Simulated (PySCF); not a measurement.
**How good is the calculation?**

Numbering as in the mapped SMILES `[O:1]=[CH:2][c:3]1[cH:4][cH:5][s:6][cH:7]1`. Each H is labelled by its parent atom.

Published estimates (parent shift plus substituent increments) and measurements: δ 1H H(C7) 8.12; H(C4) 7.53; H(C5) 7.37 ppm (estimated from measurements, as parent shift plus tabulated substituent increment; solution, not stated per compound (mostly CDCl3 or CCl4); Pretsch, Buehlmann, Badertscher, Structure Determination of Organic Compounds, 4th ed. (2009)).

Calculated, not measured (PySCF 2.14): NMR shieldings at PBE0/pcSseg-1/GIAO, coordinates at the GFN2-xTB level. In vacuum, a single conformation, no relativistic terms.

(1) How close does the calculation come?

(2) How far are the unscaled 1H shifts from the references?

Answers

(1) 
Reference values: estimated from measurements, as parent shift plus tabulated substituent increment (solution, not stated per compound (mostly CDCl3 or CCl4); Pretsch, Buehlmann, Badertscher, Structure Determination of Organic Compounds, 4th ed. (2009)).
| atoms | quantity | reference | computed | computed, scaled |
| --- | --- | --- | --- | --- |
| H(C7) | δ 1H | 8.12 | 8.31 | 7.93 |
| H(C4) | δ 1H | 7.53 | 7.54 | 7.20 |
| H(C5) | δ 1H | 7.37 | 7.25 | 6.93 |

Computed shifts are σ(ref) − σ with the named reference compound (TMS for H and C) calculated as an isolated molecule at the same level. The measured values may be among those fitted. Expected solution values come from regression of measured δ (H and C: mostly CDCl3, vs TMS) on computed σ: 1H (scatter 0.17 ppm rms, 0.18 ppm with the 4 outliers that the fit left out). Occasional misses reach two or three times the rms, and more in compound classes unlike the fitted ones.

(2) Mean signed difference +0.03 ppm, mean absolute 0.11 ppm over 3 comparisons; the largest is +0.19 ppm at H(C7) (hydrogen on an aromatic CH next to the ring sulfur).

Run time: the PBE0/pcSseg-1 NMR shielding run behind this (11 atoms in its input) took 12 s of wall time on one thread (processor not recorded).
